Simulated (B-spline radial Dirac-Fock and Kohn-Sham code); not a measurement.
Electron momentum distribution of Th⁸⁷⁺: Compton profiles

System: thorium as Th⁸⁷⁺ in the configuration [He] 2s1.

Method: the impulse approximation on configuration-average Dirac-Fock orbitals. Computed with a radial atomic solver. pz is in atomic units of momentum; subshell profiles are per electron, for a selection of subshells; open shells are spread over both j values by their weights.

```tsv
pz	J total	J 1s1/2	J 2s1/2
0	0.04138	0.00764	0.0261
1.2	0.04127	0.00764	0.0260
1.4	0.04122	0.00764	0.0259
1.6	0.04118	0.00764	0.0259
1.8	0.04112	0.00764	0.0259
2	0.04106	0.00763	0.0258
2.5	0.04089	0.00763	0.0256
3	0.04068	0.00762	0.0254
4	0.04014	0.00761	0.0249
5	0.03948	0.00759	0.0243
7	0.03778	0.00754	0.0227
10	0.03454	0.00743	0.0197
15	0.02832	0.00718	0.0140
20	0.02249	0.00684	0.00881
30	0.01472	0.00600	0.00272
40	0.01106	0.00506	0.000945
60	0.007318	0.00331	0.000689
100	0.002885	0.00127	0.000347
```

J(0) = 0.04138. The 2s1/2 subshell gives the largest part, 63 %.

Mean momentum ⟨p⟩ by subshell (a.u.): 1s1/2 107, 2s1/2 40.1.
